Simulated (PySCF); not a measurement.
Species: C5H9FSi.
SMILES with atom numbers: `[F:1][CH2:2][C:3]1=[C:4]([CH2:5][SiH3:6])[CH2:7]1`

Structure used (GFN2-xTB), in Å, numbered top down from 1:
```
atom  x, y, z in Å
F1    -2.533   -1.478   -1.107
C2    -2.442   -0.911    0.154
C3    -1.315    0.027    0.234
C4    -0.119    0.359    0.635
C5     1.135    0.112    1.328
Si6    2.527   -0.284    0.066
C7    -0.829    1.378   -0.215
H8    -2.320   -1.743    0.857
H9    -3.398   -0.400    0.325
H10    1.021   -0.718    2.027
H11    1.419    0.999    1.896
H12    2.209   -1.542   -0.605
H13    2.621    0.813   -0.895
H14    3.777   -0.401    0.821
H15   -0.528    1.523   -1.247
H16   -1.231    2.275    0.248
```

Probes without a nucleus sit at each ring's centroid and 1 Å off its mean plane on both sides; NICS is minus the shielding there, NICSzz its component along the normal. Level: GIAO PBE0/pcSseg-1 (PySCF, non-relativistic, gas phase) on the GFN2-xTB geometry, one conformer.

Ring bond lengths (Å), with Mayer bond orders in brackets: C3–C4 1.304 (1.66), C4–C7 1.505 (0.90), C7–C3 1.505 (0.91).

Problem. Give the NICS values of each ring in ppm.

Solution. 
| ring | type | NICS(0) | NICS(1), two faces | NICS(1)zz, two faces | rms pucker (Å) | centre to ring atoms, mean (Å) |
| --- | --- | --- | --- | --- | --- | --- |
| C3–C4–C7 | 3-membered carbocycle; formal bonds 1 double, 2 single | -30.7 | -7.4 / -7.7 | -15.2 / -15.1 | 0.00 | 0.83 |

Problem. What do they say, and how far can they be read as aromaticity?

Solution. 
- C3–C4–C7: mean NICS(1)zz -15.2 ppm, shielded. C7 has four or more neighbours, and the NICS criterion for π rings isn't applied. NICS(0) lies 23 ppm below the mean NICS(1).

Problem. What are the shieldings of the ring atoms and their hydrogens in the same run (means over atoms taken as equivalent)?

Solution. 
```csv
atoms,environment,σ isotropic (ppm)
C3,fully substituted alkene carbon,76.4
C4,fully substituted alkene carbon,57.7
C7,allylic carbon,176.3
H15 (×2),methylene hydrogen,30.68
```

Time: 57 s (grids of density and orbitals included); peak memory 0.77 GiB. Hardware: one thread of an Arm Neoverse N1, shared host. This is the whole shielding run at PBE0/pcSseg-1, SCF included.
